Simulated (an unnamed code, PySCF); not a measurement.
Cl₂OV (SMILES [O]=[V+]([Cl])[Cl]), charge +1, singlet, at a GFN2-xTB geometry (such geometries of metal compounds can be far from the true shape) (the multiplicity is a formal guess). Base run: CASSCF(4,6)/6-31G (PySCF).

Here is a job for PySCF.
```python
from pyscf import gto, scf, mcscf
import numpy

mol = gto.Mole()
mol.atom = '''
    V     0.469271    0.297664    0.052692
    O     1.507304   -0.712128   -0.394390
    Cl   -0.517941   -0.544327    1.568183
    Cl   -0.826275    0.476724   -1.453876
'''
mol.basis = '6-31g'
mol.charge = 1
mol.spin = 0
mol.verbose = 4
mol.build()

mf = scf.RHF(mol)
mf.kernel()
mc = mcscf.CASSCF(mf, 6, 4)
mc.fix_spin_(ss=0.0)
mc.kernel()
occ = numpy.linalg.eigvalsh(mc.fcisolver.make_rdm1(mc.ci, mc.ncas, mc.nelecas))[::-1]
ss = mc.fcisolver.spin_square(mc.ci, mc.ncas, mc.nelecas)[0]
print('natural occupations', occ.round(4), ' <S^2>', round(ss, 4))
```

Programs used: unnamed code, PySCF; a row that names a program was run with it.

Variants of this job, named by their change:

```csv
change,ΔE vs base (mEh),natural occupations,<S^2> of the state,outcome
base,0.000,1.90 1.86 0.14 0.10 0.00 0.00,0.00,converged
"code = unnamed; correction = SC-NEVPT2, all electrons",-468.4,-,-,converged
"active space = 8 electrons, 7 orbitals",-,-,-,not converged
state_average = 2 states,___,-,-,converged
code = unnamed,-10.110,-,-,converged
start = MP2 natural orbitals,0.000,1.90 1.86 0.14 0.10 0.00 0.00,0.00,converged
correction = SC-NEVPT2,-446.0,1.90 1.86 0.14 0.10 0.00 0.00,0.00,converged
"active space = 4 electrons, 4 orbitals",82.337,1.92 1.87 0.13 0.08,0.00,converged
solver = newton,___,___,0.00,converged
"active space = 8 electrons, 9 orbitals",___,___,0.00,converged
orbitals = fixed (CASCI),150.6,2.00 1.99 0.01 0.00 0.00 0.00,0.00,converged
```

Task: Fill in the missing entries.

Result: 
- state_average = 2 states, ΔE vs base (mEh): 106.3
- solver = newton, ΔE vs base (mEh): 47.264
- solver = newton, natural occupations: 1.89 1.79 0.20 0.11 0.00 0.00
- active space = 8 electrons, 9 orbitals, ΔE vs base (mEh): -108.4
- active space = 8 electrons, 9 orbitals, natural occupations: 1.92 1.92 1.91 1.89 0.11 0.09 0.08 0.08 0.00

Active orbitals are taken around the Fermi level unless the row says otherwise; CASSCF can end in different local minima, and two programs can end on different orbitals. State-averaged rows give the lowest state.
